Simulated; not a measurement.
Reactions of `N[SiH2]C(N)[SiH3]`.

Computed with an electronic-structure code on PBE0-D4/def2-TZVP structures; ΔE is electronic, products minus reactants. CCSD(T)/CBS is the MP2 limit (def2-TZVPP, def2-QZVPP) plus CCSD(T) − MP2 in def2-TZVPP, frozen cores. This one scheme is used for every species. Functionals use def2-TZVPP. Elements past krypton have def2 core potentials. For Br, Cd, Ge, In, Sb, Se outer-core shells are correlated without core-valence functions, which leaves a few kJ/mol of doubt a bond. Scalar relativity is left out up to krypton. Each species was taken in one conformer, which may not be the lowest.

```csv
reaction,PBE0-D4 (eV),CCSD(T)/CBS(def2) (eV)
`N[SiH2]C(N)[SiH3]` + `C[O][ZnH]` → `[SiH3][O][ZnH]` + `CC(N)[SiH2]N`,-1.82,-1.98
`N[SiH2]C(N)[SiH3]` + `[OH][In]([F])[SH]` → `[F][In]([SH])[O][SiH3]` + `NC[SiH2]N`,-0.99,-1.11
`N[SiH2]C(N)[SiH3]` + `ClBBr` → `NC([SiH3])[SiH2]Cl` + `NBBr`,-1.11,-1.07
`N[SiH2]C(N)[SiH3]` + `[OH][Cd][Br]` → `[SiH3][O][Cd][Br]` + `NC[SiH2]N`,-1.08,-1.17
`N[SiH2]C(N)[SiH3]` + `[NH2][GeH2][OH]` → `N[SiH2][O][GeH2][NH2]` + `NC[SiH3]`,-1.31,-1.39
`N[SiH2]C(N)[SiH3]` + `C=[Se]` → `N[SiH2]C=[Se]` + `NC[SiH3]`,-0.13,-0.12
`N[SiH2]C(N)[SiH3]` + H₂ → `N[SiH3]` + `NC[SiH3]`,-0.18,-0.18
`N[SiH2]C(N)[SiH3]` + `[OH][SbH2]` → `[SiH3][O][SbH2]` + `NC[SiH2]N`,-1.00,-1.10
`N[SiH2]C(N)[SiH3]` + `CSC=O` → `O=CS[SiH3]` + `CC(N)[SiH2]N`,-0.63,-0.67
`N[SiH2]C(N)[SiH3]` + `N[SiH](F)S` → `N[SiH2]S[SiH](N)F` + `NC[SiH3]`,-0.83,-0.79
```

Largest T1 diagnostic: 0.017, for `C[O][ZnH]`.

Wall times of runs on species here (2 to 15 atoms): PBE0-D4/def2-TZVPP single point (25 runs), 0.05 to 8.5 s each on 2 to 4 threads, plus one NVIDIA H100 GPU for 3 of the runs; PBE0-D4/def2-TZVP vibrational analysis (17 runs), 0.15 s to 4.4 min each on 2 to 4 threads. They ran on various AMD EPYC and Arm Neoverse processors (where recorded). Some hosts and some GPUs were shared, so the times are rough. The program was a development build.
